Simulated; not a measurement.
Ideal-gas functions of `[F][SnH]([SiH3])[Cl]` at 600 K and 1 bar, from a frequency run at PBE0-D4/def2-TZVP.

Molar mass 205.28 g/mol, point group C1 (symmetry number 1), electronic degeneracy 1, moments of inertia 180.789, 306.037, 410.232 u Å². Harmonic wavenumbers (cm⁻¹, unscaled): 63, 76, 111, 145, 308, 373, 468, 483, 570, 578, 618, 842, 930, 932, 1954, 2235, 2255, 2265.

Use S(trans) = R[1.5 ln M + 2.5 ln T − 1.1517]; rotational temperatures θ = 24.2544 K / I; S(rot) = R[ln(√π/σ · √(T³/θAθBθC)) + 1.5]; for each mode x = 1.438777 ν̃/T, S = R[x/(eˣ − 1) − ln(1 − e⁻ˣ)] and H = RT x/(eˣ − 1); 1 cm⁻¹ = 0.0119627 kJ/mol; R = 8.31446 J/(mol·K).

**Question.** By hand: the entropy, in J/(mol·K).

**Answer.** Translation 189.8. Rotation: θ = 0.1342, 0.0793, 0.0591 K, giving 127.7. Vibration, mode by mode: 24.04, 22.48, 19.34, 17.14, 11.02, 9.51, 7.78, 7.54, 6.33, 6.24, 5.77, 3.75, 3.18, 3.17, 0.44, 0.25, 0.24, 0.24, in all 148.5. Electronic 0.0. Sum 466.0 J/(mol·K).

**Question.** By hand: H − E and G − E in kJ/mol, counted from the electronic energy.

**Answer.** Zero-point energy ½ × 15206 × 0.0119627 = 91.0; thermal vibration 41.1; translation, rotation and pV give 4 RT = 20.0. H − E = 152.1 kJ/mol, and G − E = 152.1 − 600 × 466.0/1000 = -127.5 kJ/mol.

Vibration gives 32 % of the entropy, 83.0 J/(mol·K) of it from the modes under 150 cm⁻¹: soft modes count most, and the harmonic formula is weakest for them. The sum counts one conformer and one mirror image; others add a mixing term.

Wall-clock times of runs on this molecule (8 atoms): PBE0-D4/def2-TZVP relaxation, 12 s; PBE0-D4/def2-TZVP vibrational analysis, 60 s. They ran on 4 threads (processor not recorded). The program was a development build.
